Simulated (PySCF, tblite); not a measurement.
Isomers of C3H7NOSi. All values are computed: GFN2-xTB (tblite) harmonic vibrations without scaling, gas phase. Errors from tens to a few hundred cm⁻¹ against measured bands are possible. Modes of hydrogen on silicon can be 10 to 20 % off. One conformer each.

Electronic energies: PBE0/pcSseg-1 single points on the GFN2-xTB geometries (PySCF, gas phase).

| SMILES | electronic energy, lowest = 0 (kcal/mol) |
| --- | --- |
| C=N[C@@H]1OC[SiH2]1 | 81.3 |
| C=NC[SiH2]C=O | 71.8 |
| N[Si@H]1C=CCO1 | 7.1 |
| O[Si@H]1C=CCN1 | 0.0 |

Question: How do GFN2-xTB zero-point energies change the relative energies?

Answer: 
```csv
SMILES,ZPE (kcal/mol),of it from modes above 1550 cm⁻¹,electronic (kcal/mol),"with ZPE, lowest = 0 (kcal/mol)",lowest mode (cm⁻¹),rings
O[Si@H]1C=CCN1,61.1,32.8,0.0,0.0,128,1
N[Si@H]1C=CCO1,61.0,32.6,7.1,7.1,103,1
C=NC[SiH2]C=O,56.6,32.1,71.8,67.4,37,0
C=N[C@@H]1OC[SiH2]1,58.1,30.1,81.3,78.4,69,1
```

The zero-point energies span 4.5 kcal/mol, from `C=NC[SiH2]C=O` to `O[Si@H]1C=CCN1`. The order is unchanged.

Question: And how do the electronic energies of GFN2-xTB itself compare?

Answer: `O[Si@H]1C=CCN1` 0.0; `N[Si@H]1C=CCO1` 5.3; `C=NC[SiH2]C=O` 75.2; `C=N[C@@H]1OC[SiH2]1` 65.7 kcal/mol, lowest = 0. Against the energies above, taken from the same isomer `O[Si@H]1C=CCN1`, the largest difference is 15.6 kcal/mol.

Question: What do entropy and thermal enthalpy add at 298.15 K and 1 bar (rigid rotor, harmonic oscillator, one conformer each)?

Answer: 
| SMILES | point group | symmetry number | S (cal/(mol K)) | H − H(0) (kcal/mol) | ZPE + H − H(0) − TS (kcal/mol) |
| --- | --- | --- | --- | --- | --- |
| O[Si@H]1C=CCN1 | C1 | 1 | 80.6 | 4.95 | 42.0 |
| N[Si@H]1C=CCO1 | C1 | 1 | 81.7 | 5.04 | 41.7 |
| C=NC[SiH2]C=O | C1 | 1 | 91.9 | 5.92 | 35.2 |
| C=N[C@@H]1OC[SiH2]1 | C1 | 1 | 82.7 | 5.08 | 38.5 |

Wall-clock times with 13 atoms in the input: PBE0/pcSseg-1 NMR shielding in PySCF (4 runs), 21 to 36 s each. They ran on one thread of Arm Neoverse N1 or Arm Neoverse V1. The times give a sense of scale. The hosts were shared with other jobs, which can slow a run.
